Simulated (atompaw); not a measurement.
**Plane-wave convergence, PAW (atompaw) potential for oxygen**

* Element: oxygen
* Generator: atompaw 4.2.0.5
* Type: PAW
* Functional: PBE
* Relativity: non-relativistic
* Frozen core: [He]
* Valence charge: 6
* Reference configuration: 2s2 2p2 (charge +2)
* Partial waves: 2s (bound): rc 2.32 bohr; 2s channel at -0.5 Ry: rc 2.32 bohr; 2p (bound): rc 2.32 bohr; 2p channel at -2.5 Ry: rc 2.32 bohr; 3d channel at 0.3 Ry: rc 2.32 bohr; 3d channel at 1.45 Ry: rc 2.32 bohr
* Local potential: vpsmatchnc scheme with l = 3 at -0.5 Ry, radius 1.60 bohr
* Core correction: smooth core density matched at 1.82 bohr
* Augmentation charge: besselshape compensation charge, radius 2.14 bohr; PAW radius 2.32 bohr; waves and projectors: custom polynom2 7 10 vanderbiltortho

The pseudo-atom Hamiltonian at the reference potential is diagonalised in spherical Bessel functions j_l(qr) that vanish at 20 bohr, with q² up to the cutoff. All-electron valence levels (Ry): 2s -4.2839, 2p -3.1785.

Question: How do the lowest levels (Ry) of each channel move with the cutoff, and are there ghosts?

Answer:

| cutoff (Ry) | s #1 | s #2 | p #1 | p #2 | d #1 | f #1 | Σ f·Δε (mRy) |
| --- | --- | --- | --- | --- | --- | --- | --- |
| 8 | -4.2794 | -1.0563 | -3.1698 | -0.8148 | -0.5793 | -0.2572 | 26.4 |
| 10 | -4.2807 | -1.0571 | -3.1748 | -0.8225 | -0.5804 | -0.2572 | 14.0 |
| 15 | -4.2834 | -1.0590 | -3.1765 | -0.8257 | -0.5805 | -0.2572 | 5.0 |
| 18 | -4.2838 | -1.0594 | -3.1777 | -0.8258 | -0.5807 | -0.2572 | 1.8 |
| 25 | -4.2839 | -1.0594 | -3.1785 | -0.8260 | -0.5808 | -0.2572 | 0.3 |
| 30 | -4.2839 | -1.0594 | -3.1785 | -0.8261 | -0.5808 | -0.2572 | 0.2 |
| 400 | -4.2839 | -1.0594 | -3.1785 | -0.8262 | -0.5808 | -0.2572 | 0.0 |

Result: no extra level below or beside the all-electron valence levels (s, p, d, f tested); 10 mRy is reached at 15 Ry and 1 mRy at 21 Ry.

The atompaw run behind this needed 0.43 s (wall time) on one thread (processor not recorded).
